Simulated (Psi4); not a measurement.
ruthenium atom (Ru), quintet (core potentials on Ru).

Here is a job for Psi4.
```
memory 2 GB

molecule mol {
0 5
  Ru    0.000000    0.000000    0.000000
}

set basis def2-sv(p)
set reference uks

energy('b3lyp')
print_variables()
```

Q: Estimate the number of basis functions that B3LYP/def2-SV(P) (Psi4) returns for this input.

A: 24

Q: What <S^2> does B3LYP/def2-SV(P) give?

A: 6.001

Q: Give the total energy at the level B3LYP/def2-SV(P).

A: -94.813791 Ha

These values belong to the state on which the SCF converged, which isn't shown to be the lowest.
